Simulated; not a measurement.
Rn, 86 electrons, occupied as [Rn]. Method: scalar-relativistic Kohn-Sham, PBEsol, spin-polarised, spherical densities, finite nucleus; Fermi nuclear charge, rms radius 5.6915 fm; computed with a radial shooting solver on a logarithmic mesh with Libxc functionals.

X-ray form factor f0, the Fourier transform of the density (f0(0) = 86):

| sin(theta)/lambda (1/angstrom) | f0 (electrons) |
|---|---|
| 0.05 | 84.654 |
| 0.1 | 81.186 |
| 0.15 | 76.756 |
| 0.2 | 72.269 |
| 0.25 | 68.108 |
| 0.3 | 64.322 |
| 0.4 | 57.607 |
| 0.5 | 51.732 |
| 0.6 | 46.618 |
| 0.8 | 38.478 |
| 1 | 32.328 |
| 1.25 | 26.272 |
| 1.5 | 21.628 |
| 2 | 16.059 |

Timing: the run behind this needed 2.7 s of wall time on one thread (processor not recorded).
